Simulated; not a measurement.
Reactions of CH9NO2Si2 (`CO[SiH](N)O[SiH3]`).

Computed with an electronic-structure code on PBE0-D4/def2-TZVP structures; ΔE is electronic, products minus reactants. CBS: MP2 limit from def2 TZ/QZ plus the TZ coupled-cluster correction, frozen cores. This one scheme is used for every species. Functionals use def2-TZVPP. B3LYP here is the variant with VWN-RPA as its local correlation; programs differ in this. For Br, Se outer-core shells are correlated without core-valence functions, which leaves a few kJ/mol of doubt a bond. Scalar relativity is left out up to krypton. One conformer a species, not always the lowest.

```
                                                                              reaction  r2SCAN-D4 (kJ/mol)  B3LYP-D4 (kJ/mol)  ωB97X-V (kJ/mol)  PBE-D4 (kJ/mol)
                                   `CO[SiH](N)O[SiH3]` + H–F → `CO[SiH](N)F` + silanol                 -30                -24               -28              -27
                                             `CO[SiH](N)O[SiH3]` → `C[SiH2]N[SiH](O)O`                 -52                -40               -44              -55
                                   `CO[SiH](N)O[SiH3]` + H₂O → `CO[SiH](N)O` + silanol                  19                 24                20               19
`CO[SiH](N)O[SiH3]` + `[OH][Al]([Cl])[Cl]` → `[SiH3][O][Al]([Cl])[Cl]` + `CO[SiH](N)O`                  -1                  0                -1                1
                                  `CO[SiH](N)O[SiH3]` + HCl → `CO[SiH](N)Cl` + silanol                  20                 27                22               14
                                 `CO[SiH](N)O[SiH3]` + H₂O → `CO[SiH](O)O[SiH3]` + NH₃                 -49                -47               -47              -43
                                  `CO[SiH](N)O[SiH3]` + HBr → `CO[SiH](N)Br` + silanol                  26                 33                28               18
                                `CO[SiH](N)O[SiH3]` + HBr → `CO[SiH](Br)O[SiH3]` + NH₃                 -39                -35               -36              -41
                     `CO[SiH](N)O[SiH3]` + `C[Se]CO` → `CO[SiH](O)O[SiH3]` + `C[Se]CN`                 -59                -58               -56              -55
                         `CO[SiH](N)O[SiH3]` + `O=CBF` → `CO[SiH](N)F` + `O=CBO[SiH3]`                 -37                -32               -34              -36
```

Problem. Give the CCSD(T)/CBS values in the same order. (Best estimate.)

Solution. Computed: -22, -53, 25, -1, 25, -45, 28, -40, -60, -35 kJ/mol.

Largest T1 diagnostic: 0.015, for `O=CBO[SiH3]`.

Wall times of runs on species here (2 to 15 atoms): PBE0-D4/def2-TZVPP single point (20 runs), 0.15 to 13 s each on 2 to 4 threads, plus one NVIDIA H100 GPU for 4 of the runs; B3LYP-D4/def2-TZVPP single point (20 runs), 0.25 to 11 s each on 2 to 4 threads, plus one NVIDIA H100 GPU for 4 of the runs; CCSD(T)/def2-TZVPP single point (20 runs), 0.25 s to 4.1 min each on 2 to 4 threads, plus one NVIDIA H100 GPU for 6 of the runs; PBE0-D4/def2-TZVP vibrational analysis (13 runs), 0.8 s to 2.9 min each on 2 to 4 threads, plus one NVIDIA H100 GPU for one of the runs. They ran on various AMD EPYC, Arm Neoverse and Intel Xeon processors (where recorded). Some hosts and some GPUs were shared with other jobs. The program was a development build.
